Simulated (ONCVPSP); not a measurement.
Pseudopotential generation for Sn: ONCV, PBE, scalar-relativistic.

Sn, optimised norm-conserving Vanderbilt (ONCV), made with ONCVPSP 4.0.1 (PBE, scalar-relativistic). Core [Kr], reference 4d10 5s2 (charge +2). Waves: 5s: rc 1.75 bohr, ncon 4, nbas 8, qcut 4.7 1/bohr, 1 projector; p scattering state at 0.36 Ha: rc 1.40 bohr, ncon 4, nbas 8, qcut 5.2 1/bohr, 3 projectors, debl 1.9 Ha; 4d: rc 1.10 bohr, ncon 3, nbas 8, qcut 9.4 1/bohr, 2 projectors, debl 2.5 Ha. Local part: polynomial inside 0.95 bohr (lpopt 5, dvloc0 -1 Ha). Core correction: Teter function, fcfact 2, rcfact 1.5.

All-electron outer shells of the reference configuration (PBE, scalar-relativistic, ld1.x):

| shell | level (eV) | outermost node (bohr) | outermost maximum (bohr) |
| --- | --- | --- | --- |
| 4p | -107.15 | 0.41 | 0.79 |
| 4d | -43.21 | 0.39 | 0.88 |
| 5s | -26.09 | 0.98 | 1.94 |

Is a potential produced?

No. ONCVPSP 4.0.1 stopped with "ERROR pspot: first pseudo wave function has node, program will stop": the optimised pseudo-wave of the first projector has a node, so the radial equation cannot be inverted for a potential. It happened in the s channel.

Run time: the ONCVPSP run behind this lasted 0.2 s of wall time on one thread (processor not recorded).
